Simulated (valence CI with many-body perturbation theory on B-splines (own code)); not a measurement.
# Hyperfine factors and g values of Rf⁹⁷⁺

Computed by configuration interaction combined with many-body perturbation theory (CI+MBPT): five valence electrons over a frozen Dirac-Fock core [He], a basis of 9 s, 9 p, 8 d, 6 f, 3 g, 1 h functions for each j, with the one-electron correlation potential Σ1 (screened to all orders), the two-electron term Σ2, the three-electron term Σ3, Breit, model QED; selected single and double excitations, second order for the rest (own B-spline code, finite nucleus).

The last digits are not significant, and no measured levels were compared; by estimate large intervals hold to a few tenths of a per cent, small ones and those within an open d or f shell to about a per cent. Among the levels kept, up to 1500 cm⁻¹ of a level comes from second order outside the variational space, and about a tenth of that is noise between levels of different J, which matters for small intervals.

A/g_I is the dipole constant over the nuclear g factor μ/I (μ in nuclear magnetons, uniformly magnetised nucleus), B/Q the quadrupole constant per barn. Both hold the static response of the core; the bare values leave it out. Large factors of s and p1/2 electrons are usually good to 5 to 10 %; those of open d and f shells near neutrality can be off by tens of per cent, and small factors of p3/2, d and f electrons come from cancelling terms and can be off by a factor of two or in sign, in half-filled shells by more. B is blank for J = 1/2, where it vanishes, and for nearly pure S terms. Energies count from the lowest level.

Levels are named by their leading jj configuration (3d3/2^4 stands for four electrons in 3d with j = 3/2), which in mixed levels can hold well under half, so a name can repeat and another be missing. Letters in brackets count levels of one name in rising energy.

```tsv
Level	E (Ry)	g	A/g_I (MHz)	A/g_I bare	B/Q (MHz/b)	B/Q bare
(2s^2 2p1/2^2 2p3/2) J=3/2	0.0	1.264	2570000	2620000	5470000	5480000
(2s^2 2p1/2 2p3/2^2) J=3/2	543.9	1.402	-8270000	-8200000	129000	129000
(2s^2 2p1/2 2p3/2^2) J=5/2	545.0	1.118	1.35e+07	1.35e+07	-6430	-6440
(2s^2 2p1/2 2p3/2^2) J=1/2	552.3	0.550	5.69e+07	5.68e+07		
(2s 2p1/2^2 2p3/2^2) J=5/2	588.2	1.390	3.20e+07	3.18e+07	306000	306000
(2s 2p1/2^2 2p3/2^2) J=1/2	601.3	1.903	1.50e+08	1.48e+08		
(2s 2p1/2^2 2p3/2^2) J=3/2	601.5	1.134	-2.69e+07	-2.66e+07	-260000	-260000
(2s^2 2p3/2^3) J=3/2	1099.2	1.256	2620000	2660000	-5630000	-5640000
(2s 2p1/2 2p3/2^3) J=3/2 [a]	1136.7	1.563	3.15e+07	3.13e+07	-4290000	-4300000
(2s 2p1/2 2p3/2^3) J=5/2	1139.7	1.241	4.31e+07	4.28e+07	-5860000	-5860000
(2s 2p1/2 2p3/2^3) J=3/2 [b]	1149.3	0.947	529000	738000	-2110000	-2110000
(2s 2p1/2 2p3/2^3) J=1/2	1149.3	1.297	-6.50e+07	-6.43e+07		
(2p1/2^2 2p3/2^3) J=3/2	1198.3	1.260	2470000	2580000	-5520000	-5530000
(2s^2 2p1/2^2 3s) J=1/2	1237.5	1.959	4.32e+07	4.29e+07		
(2s^2 2p1/2^2 3p1/2) J=1/2	1251.0	0.618	1.74e+07	1.74e+07		
(2s^2 2p1/2^2 3p3/2) J=3/2	1412.5	1.302	804000	825000	1800000	1800000
(2s^2 2p1/2^2 3d3/2) J=3/2	1422.3	0.767	456000	457000	332000	333000
(2s^2 2p1/2^2 3d5/2) J=5/2	1457.6	1.171	150000	150000	314000	316000
(2s 2p3/2^4) J=1/2	1698.4	1.870	1.51e+08	1.50e+08		
(2p1/2 2p3/2^4) J=1/2	1747.2	0.550	5.73e+07	5.71e+07		
(2s^2 2p1/2 2p3/2 3s) J=3/2 [a]	1784.7	1.620	4760000	4730000	3630000	3630000
(2s^2 2p1/2 2p3/2 3s) J=5/2	1785.7	1.259	2.17e+07	2.16e+07	5470000	5470000
(2s^2 2p1/2 2p3/2 3s) J=1/2	1785.9	1.263	-2.92e+07	-2.90e+07		
(2s^2 2p1/2 2p3/2 3s) J=3/2 [b]	1786.7	0.899	1.32e+07	1.33e+07	3050000	3060000
(2s^2 2p1/2 2p3/2 3p1/2) J=1/2	1797.7	1.706	-2.05e+07	-2.04e+07		
(2s^2 2p1/2 2p3/2 3p1/2) J=3/2 [a]	1797.9	1.082	1.05e+07	1.05e+07	1080000	1080000
(2s^2 2p1/2 2p3/2 3p1/2) J=5/2	1798.5	0.992	1.65e+07	1.65e+07	5440000	5450000
(2s^2 2p1/2 2p3/2 3p1/2) J=3/2 [b]	1805.4	1.259	4100000	4150000	5520000	5530000
(2s 2p1/2^2 2p3/2 3s) J=5/2	1824.6	1.532	4.03e+07	4.00e+07	5520000	5520000
(2s 2p1/2^2 2p3/2 3s) J=3/2 [a]	1828.4	1.361	4.50e+07	4.46e+07	2830000	2840000
(2s 2p1/2^2 2p3/2 3s) J=1/2	1836.3	0.807	-5.98e+07	-5.90e+07		
(2s 2p1/2^2 2p3/2 3s) J=3/2 [b]	1837.9	1.341	-1.48e+07	-1.46e+07	3990000	3990000
(2s 2p1/2^2 2p3/2 3p1/2) J=5/2	1838.8	1.266	3.51e+07	3.48e+07	5470000	5480000
(2s 2p1/2^2 2p3/2 3p1/2) J=3/2 [a]	1839.2	1.589	4.44e+07	4.41e+07	3780000	3790000
(2s^2 2p1/2^2 4s) J=1/2	1839.6	1.973	1.69e+07	1.68e+07		
(2s^2 2p1/2^2 4p1/2) J=1/2	1845.0	0.641	6620000	6620000		
(2s 2p1/2^2 2p3/2 3p1/2) J=3/2 [b]	1849.7	0.935	-1.77e+07	-1.74e+07	2990000	2990000
(2s 2p1/2^2 2p3/2 3p1/2) J=1/2	1849.7	1.256	-5.11e+07	-5.05e+07		
(2s^2 2p1/2^2 4p3/2) J=3/2	1911.6	1.316	351000	360000	784000	785000
(2s^2 2p1/2^2 4d3/2) J=3/2	1915.4	0.781	197000	197000	155000	156000
```

Time and hardware: the calculation behind this took 2.9 min on one thread of Arm Neoverse V1. The host was shared with other jobs.
